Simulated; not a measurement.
Spin states of tin monoxide, started from a rough parent molecule geometry. Each multiplicity (1, 3) was relaxed separately from this start (or a copy with other small noise):

```xyz
2

Sn     0.8950     0.0044     0.0025
O     -0.8950    -0.0044    -0.0025
```

Charge 0. Energies are electronic, without zero-point terms. Runs at multiplicity 5 are not shown (unconverged, doubtful or too high), so this orders the listed states alone. The multiplicity alone is fixed; the spatial state is the one that the search reached.

**Question.** What spin state does r2SCAN/def2-TZVP with def2 ECPs (unrestricted) prefer here?

**Answer.** Singlet < triplet. The singlet lies lowest; the triplet follows 54.5 kcal/mol above it.

| state | ΔE (kcal/mol) | <S²> | point group | bonding | Hessian |
|---|---|---|---|---|---|
| singlet | 0.0 | 0.00 | C∞v | same bonds | minimum |
| triplet | 54.5 | 2.01 | C∞v | same bonds | minimum |

- singlet: Bonds (Å): Sn1–O2 1.828.
- triplet: Bonds (Å): Sn1–O2 2.049.

Spin–orbit coupling is left out, which matters for heavy atoms.
